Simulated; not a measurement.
All-electron atom: Pd+ in [Ar] 3d10 4s2 4p5.75 4d9 5p0.25 (fractional occupations, a model configuration). All-electron calculation, non-relativistic Kohn-Sham, SCAN, spin-polarised, spherical densities, point nucleus; open shells are filled with parallel spins first (spin-orbit coupling, left out, can overturn this in heavy ions); meta-GGA in the generalised Kohn-Sham scheme; relativity is left out, which matters for an element this heavy. Program: a radial shooting solver on a logarithmic mesh with Libxc functionals.

Normalised radial functions P(r) = r R(r), r in bohr:

```
   r/bohr * 4p down (the largest magnitude, 1.09, reaches the edge; | marks zero)
 0.001979                             *
 0.002661                             *
 0.003606                             *
 0.004848                             *
 0.006518                             *
 0.008763                             |*
  0.01178                             |*
  0.01584                             | *
   0.0213                             |  *
  0.02886                             |    *
   0.0388                             |      *
  0.05217                             |        *
  0.07014                             |         *
  0.09431                             |       *
   0.1268                             |   *
   0.1705                         *   |
    0.231                *            |
   0.3106               *             |
   0.4176                        *    |
   0.5615                             |          *
   0.7549                             |                        *
    1.015                             |                          *
    1.364                             |                  *
    1.849                             |        *
    2.486                             |  *
    3.343                             |*
    4.494                             *
    6.042                             *
    8.124                             *
    10.92                             *
```

4p down: eigenvalue -63.417 eV, 2 radial nodes at r = 0.146, 0.464 bohr, <r> = 1.05 bohr, 90 % of the charge inside 1.56 bohr.

The run behind this took 0.21 s on one thread (processor not recorded).
